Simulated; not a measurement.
A set of 12 reactions (group exchange), with CCSD(T)/CBS values in kJ/mol:

| reaction | ΔE |
| --- | --- |
| `[O]=[Al][Cl]` + `CC(F)Br` → `[CH3][Al]=[O]` + `FC(Cl)Br` | 184.7 |
| `[SiH3]C[CH2][GeH3]` + `CF` → `FCCC[SiH3]` + GeH₄ | 7.0 |
| `CN([SiH3])[SiH](O)O` + `C=COCC` → `CN([SiH3])[SiH2]O` + `C=COCCO` | 200.8 |
| `[NH2][Hf]([NH2])([NH2])[F]` + `ClC1CO1` → `[NH2][Hf]([NH2])([F])[Cl]` + `NC1CO1` | -120.0 |
| `FCOBO[SiH3]` + `CC(=O)O` → `O=C(O)C[SiH3]` + `OBOCF` | 93.6 |
| `CN(C)C#CO` + `C[SiH3]` → `OC#CC[SiH3]` + `CNC` | -23.7 |
| `[AlH2][O][SiH2]S` + `C#N` → `N#[C][AlH2]` + `O[SiH2]S` | 91.7 |
| `CB(C)[SiH2]N` + `CCN` → `NCC[SiH2]N` + `CBC` | -22.6 |
| `[AlH2][Cl]` + `CCO[Si](C)(F)F` → `C[Si](F)(F)[O][AlH2]` + `CCCl` | -24.4 |
| `CBC` + `CBCC#CC` → `CBBC` + `CC#CCC` | 69.7 |
| `O=C=C[TeH]` + `Cl[SiH](Cl)Cl` → `Cl[Si](Cl)(Cl)[TeH]` + `C=C=O` | -77.1 |
| `C=C(C)[SiH2][SiH3]` + `C=[N][AlH][SiH3]` → `C=[N][Al]([SiH3])[SiH3]` + `C=C(C)[SiH3]` | -9.6 |

Program: an electronic-structure code. Geometries: PBE0-D4/def2-TZVP. ΔE: electronic, gas phase. CBS: MP2 limit from def2 TZ/QZ plus the TZ coupled-cluster correction, frozen cores. This one scheme is used for every species. Functionals use def2-TZVPP. B3LYP here is the variant with VWN-RPA as its local correlation; programs differ in this. Elements past krypton have def2 core potentials. For Br, Ge, Hf, Te outer-core shells are correlated without core-valence functions, which leaves a few kJ/mol of doubt a bond. Scalar relativity is left out up to krypton. Each species was taken in one conformer, which may not be the lowest.

Give the mean, mean absolute and largest difference (level minus CCSD(T)/CBS, kJ/mol) for: PBE-D4, r2SCAN-D4, PBE0-D4, ωB97X-V, ωB97M-V, PBE, PBE0, B3LYP, HF/def2-TZVPP, SCS-MP2/def2-TZVPP, CCSD(T)/def2-TZVPP, HF/def2-QZVPP, SCS-MP2/def2-QZVPP, CCSD/CBS(def2). (An estimate is asked.)

The calculation gave: 
```tsv
level	mean	mean absolute	largest
PBE-D4	-2.5	7.9	-19.0
r2SCAN-D4	0.3	3.8	7.9
PBE0-D4	-2.0	5.8	-8.9
ωB97X-V	-1.3	4.4	-8.3
ωB97M-V	-1.1	3.6	-7.2
PBE	-3.2	8.0	-18.8
PBE0	-2.6	5.8	-9.0
B3LYP	-1.0	4.8	7.7
HF/def2-TZVPP	0.0	9.6	-21.2
SCS-MP2/def2-TZVPP	1.0	2.6	9.3
CCSD(T)/def2-TZVPP	0.3	1.9	8.1
HF/def2-QZVPP	0.2	9.7	22.8
SCS-MP2/def2-QZVPP	1.0	2.6	5.9
CCSD/CBS(def2)	-0.1	1.4	-4.1
```

The largest T1 diagnostic in the set is 0.024, for `[CH3][Al]=[O]` (customary mark 0.02).

CCSD(T)/CBS is a level of theory with its own doubt, and the functionals carry their triple-zeta basis error, so these figures describe this set and don't rank the functionals.

Wall-clock times of runs on species here (3 to 15 atoms): PBE-D4/def2-TZVPP single point (47 runs), 0.35 to 7 s each on 2 to 4 threads, plus one NVIDIA H100 GPU for 5 of the runs; wB97X-V/def2-TZVPP single point (47 runs), 0.85 to 14 s each on 2 to 4 threads, plus one NVIDIA H100 GPU for 5 of the runs; MP2/def2-QZVPP single point (37 runs), 3.6 to 43 s each on 2 to 4 threads, plus one NVIDIA H100 GPU for 5 of the runs; PBE0-D4/def2-TZVP vibrational analysis (36 runs), 2.9 s to 4.9 min each on 2 to 4 threads. They ran on various AMD EPYC, Arm Neoverse and Intel Xeon processors (where recorded). Some hosts and some GPUs were shared, so the times are rough. The program was a development build.
